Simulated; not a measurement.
The same group exchange along the group B, Al, Ga.

Gas-phase electronic energies from the program, PBE0-D4/def2-TZVP geometries. CCSD(T)/CBS is the MP2 limit (def2-TZVPP, def2-QZVPP) plus CCSD(T) − MP2 in def2-TZVPP, frozen cores. Functionals use def2-TZVPP. B3LYP here is the variant with VWN-RPA as its local correlation; programs differ in this. For Ga, Se outer-core shells are correlated without core-valence functions, which leaves a few kJ/mol of doubt a bond. Scalar relativity is left out up to krypton. One conformer a species, not always the lowest.

```json
{"reaction": "`CCB[SeH]` + `CC(C)S` → `CCC(C)(C)S` + `B[SeH]`", "B2PLYP (kJ/mol)": "38", "B3LYP-D4 (kJ/mol)": "36", "CCSD/CBS(def2) (kJ/mol)": "32"}
{"reaction": "`C[CH2][AlH][SeH]` + `CC(C)S` → `CCC(C)(C)S` + `[AlH2][SeH]`", "B2PLYP (kJ/mol)": "31", "B3LYP-D4 (kJ/mol)": "29", "CCSD/CBS(def2) (kJ/mol)": "24"}
{"reaction": "`C[CH2][GaH][SeH]` + `CC(C)S` → `CCC(C)(C)S` + `[GaH2][SeH]`", "B2PLYP (kJ/mol)": "25", "B3LYP-D4 (kJ/mol)": "23", "CCSD/CBS(def2) (kJ/mol)": "23"}
```

Question: Give the CCSD(T)/CBS values in the same order. (Best estimate.)

Answer: Computed: 29, 22, 22 kJ/mol.

Largest T1 diagnostic: 0.013, for `B[SeH]`.

Wall-clock times of runs on species here (5 to 18 atoms): PBE0-D4/def2-TZVPP single point (8 runs), 1.2 to 4.1 s each on 2 to 4 threads, plus one NVIDIA H100 GPU for one of the runs; CCSD(T)/def2-QZVPP single point, 3.2 min on 2 threads. They ran on various AMD EPYC and Arm Neoverse processors (where recorded). Some hosts and some GPUs were shared, and the program was a development build.
